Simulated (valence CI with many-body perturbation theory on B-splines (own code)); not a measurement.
Values are calculated unless marked as measured or tabulated.
# Run record, At XLV

Level of theory: relativistic CI+MBPT: five valence electrons over a frozen Dirac-Fock core [Kr], a basis of 7 s, 7 p, 8 d, 6 f, 4 g, 1 h functions for each j, with the one-electron correlation potential Σ1 (screened to all orders), the two-electron term Σ2, the three-electron term Σ3, Breit, model QED; selected single and double excitations, second order for the rest, scaled by the run's own slope (own B-spline code, finite nucleus).

Command, and the settings that its task file holds:

```sh
python run_cv.py task.json out
```

```
atom At  Z=85  mass_number=210  rms_radius_fm=5.5391
core [Kr]
valence 4d5
avg = 1
basis = M
beyond = 1
breit = 1
cap = 32000
capref = 2200
cscale = 1
de = 0.0
dress = 0
eps = 2e-08
extrap = 1
h = 0.27
hh = 1
l2 = 3
lcore = 6
maxit = 60
n2 = 5
natural = 1
nlev = 190
nno = [4, 4, 5, 4, 3, 1]
nroot = 40
nsp = [3, 3, 3, 2, 1, 0]
pt2 = 1
qed = 1
rpa = 1
s1 = 1
s2 = 1
s3 = 1
screen = 1
tol = 2e-05
whole = 1
```

It took 8.6 min on 1 thread of Intel(R) Xeon(R) Processor @ 2.30GHz, on a shared host.

Log. The first blocks belong to the next ion, which gives the ionisation energy. Fields: 2J, parity (1 odd), roots, reference size, generating configurations, candidates as configurations/state functions, variational space P, stored matrix elements, Davidson steps; e2 is the range of second-order energies in hartree. The first line gives the box (bohr), its intervals, the orbitals and the steps of their self-consistent field. Window is the range of levels sought, series limit the energy at which the first omitted orbital would enter, core excitation an estimate of the first excitation out of the core, left out the lowest levels not solved, and shifts from estimates the range by which levels moved from their first estimate, all in cm⁻¹.

```
rmax 3.3 intervals 57 orbitals 59 references ['4d5', '4d4 4f', '4d3 4f2', '4d4 5s', '4d4 5p'] scf 4 t 1.3
2J=0 par=0 roots 2 ref 26 generators 6 cand 7162/17694 P 1356/2562 nnz 1.2e+06 it 5
2J=0 par=0 roots 2 ref 26 generators 9 cand 7358/18301 P 1985/4031 nnz 2.5e+06 it 4
   second order: generators 11 cand 8986/23009 e2 -0.00003 -0.00001
reference levels 1532, estimated 383, window 2589602 1/cm; series limit 11554236, core excitation 1618501
2J=5 par=0 roots 10 ref 183 generators 15 cand 12991/429616 P 458/6399 nnz 8.5e+06 it 6
2J=5 par=0 roots 10 ref 183 generators 16 cand 12732/425870 P 2022/28110 nnz 1.4e+08 it 7
   second order: generators 19 cand 15040/546429 e2 -0.00079 -0.00046
2J=7 par=0 roots 7 ref 192 generators 9 cand 12979/478220 P 361/6387 nnz 1e+07 it 4
2J=7 par=0 roots 7 ref 192 generators 12 cand 12775/474518 P 1516/25348 nnz 1.3e+08 it 6
   second order: generators 14 cand 15492/626187 e2 -0.00102 -0.00072
2J=3 par=0 roots 7 ref 141 generators 11 cand 12941/324934 P 513/6399 nnz 9.2e+06 it 5
2J=3 par=0 roots 7 ref 141 generators 11 cand 12647/321174 P 2244/26721 nnz 1.3e+08 it 7
   second order: generators 17 cand 15531/418306 e2 -0.00043 -0.00027
2J=11 par=0 roots 3 ref 150 generators 8 cand 12645/423778 P 484/6376 nnz 9.7e+06 it 4
2J=11 par=0 roots 3 ref 150 generators 11 cand 12375/420046 P 1991/25756 nnz 1.3e+08 it 6
   second order: generators 13 cand 13892/495435 e2 -0.00033 -0.00030
2J=9 par=0 roots 5 ref 181 generators 9 cand 12869/472682 P 393/6381 nnz 9.9e+06 it 5
2J=9 par=0 roots 5 ref 181 generators 12 cand 12645/468972 P 1620/25509 nnz 1.3e+08 it 8
   second order: generators 15 cand 16804/671071 e2 -0.00093 -0.00052
2J=1 par=0 roots 4 ref 77 generators 9 cand 12678/174248 P 909/6394 nnz 8.8e+06 it 4
2J=1 par=0 roots 4 ref 77 generators 12 cand 12112/170430 P 2951/21709 nnz 6.3e+07 it 5
   second order: generators 13 cand 11642/180960 e2 -0.00014 -0.00008
2J=13 par=0 roots 1 ref 112 generators 2 cand 7167/242230 P 556/6394 nnz 1.2e+07 it 4
2J=13 par=0 roots 1 ref 112 generators 5 cand 10901/336708 P 1668/20261 nnz 8.7e+07 it 5
   second order: generators 7 cand 12883/402602 e2 -0.00014 -0.00014
2J=5 par=1 roots 25 ref 61 generators 11 cand 10575/267359 P 328/6385 nnz 7.2e+06 it 15
2J=5 par=1 roots 25 ref 61 generators 18 cand 16029/506405 P 1266/30926 nnz 1.2e+08 it 10
   second order: generators 28 cand 28571/1214254 e2 -0.00613 -0.00227
2J=7 par=1 roots 25 ref 63 generators 11 cand 12120/376791 P 307/6394 nnz 7.2e+06 it 12
...
2J=15 par=1 roots 8 ref 15 generators 11 cand 13791/315704 P 1951/29950 nnz 1.2e+08 it 9
   second order: generators 19 cand 22801/788860 e2 -0.00252 -0.00124
2J=17 par=1 roots 4 ref 6 generators 4 cand 5807/77030 P 624/6400 nnz 7e+06 it 4
2J=17 par=1 roots 4 ref 6 generators 8 cand 11658/214184 P 2662/31610 nnz 1.4e+08 it 7
   second order: generators 15 cand 19237/506682 e2 -0.00072 -0.00059
2J=19 par=1 roots 2 ref 2 generators 2 cand 3021/30899 P 768/6396 nnz 8.3e+06 it 4
2J=19 par=1 roots 2 ref 2 generators 6 cand 9923/137521 P 2726/26529 nnz 1.3e+08 it 5
   second order: generators 11 cand 15035/305891 e2 -0.00007 -0.00007
left out: unestimated 4107865, estimated 2732016, shifts from estimates -672 to 238
operators 3.6
```

The Davidson iterations converged.

The last digits are not significant, and no measured levels were compared; by estimate large intervals hold to a few tenths of a per cent, small ones and those within an open d or f shell to about a per cent. The list stops below the first excitations out of the core.

* Valence energy: -447.3559 hartree
* Ionisation energy: 2268 eV (NIST: 2266 ± 4 eV (theoretical))
* Reference configurations for the orbitals: 4d5, 4d4 4f, 4d3 4f2, 4d4 5s, 4d4 5p
* Radial orbitals: 59
* Box radius: 3.318 bohr
* Largest variational space: 31987
* Lowest levels: (4d3/2^4 4d5/2) J=5/2 0, (4d3/2^3 4d5/2^2) J=5/2 [a] 252260, (4d3/2^3 4d5/2^2) J=7/2 [a] 296790, (4d3/2^3 4d5/2^2) J=3/2 [a] 302720, (4d3/2^3 4d5/2^2) J=11/2 306280, (4d3/2^3 4d5/2^2) J=9/2 323760, (4d3/2^3 4d5/2^2) J=5/2 [b] 336790, (4d3/2^3 4d5/2^2) J=1/2 350000, (4d3/2^3 4d5/2^2) J=7/2 [b] 352810, (4d3/2^3 4d5/2^2) J=3/2 [b] 417880, (4d3/2^2 4d5/2^3) J=5/2 [a] 545010, (4d3/2^2 4d5/2^3) J=7/2 [a] 578650, (4d3/2^2 4d5/2^3) J=11/2 584520, (4d3/2^2 4d5/2^3) J=9/2 [a] 590080 cm⁻¹

Levels are named by their leading jj configuration (3d3/2^4 stands for four electrons in 3d with j = 3/2), which in mixed levels can hold well under half, so a name can repeat and another be missing. Letters in brackets count levels of one name in rising energy.
